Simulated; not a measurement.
`CC[SiH2][SiH3]` + H₂S → `[SiH3][SiH2]CS` + CH₄  (substitution at a C–C bond)

Computed with an electronic-structure code on PBE0-D4/def2-TZVP structures; ΔE is electronic, products minus reactants. CBS: MP2 limit from def2 TZ/QZ plus the TZ coupled-cluster correction, frozen cores. This one scheme is used for every species. Functionals use def2-TZVPP. One conformer a species, not always the lowest.

```csv
level,ΔE (kJ/mol)
r2SCAN-D4,-2.3
PBE,-3.2
r2SCAN,-2.5
MP2/CBS(def2),-3.2
```

(1) What does CCSD(T)/CBS give? (Estimate.)

Largest T1 diagnostic among the species: 0.012.

Results:

(1) The program gave: 0.0 kJ/mol. The listed levels differ from it by -2.3, -3.2, -2.5, -3.2 kJ/mol.

CCSD(T)/CBS has its own doubt, a few kJ/mol and more with outer-core shells, so smaller differences from it don't rank the levels.

Wall-clock times of runs on species here: CCSD(T)/def2-TZVPP single point (4 runs), 0.3 s to 2.6 min each. They ran on 2 to 4 threads of Arm Neoverse V1 or Intel Xeon Platinum 8581C (where recorded). Some shared hosts; development build.
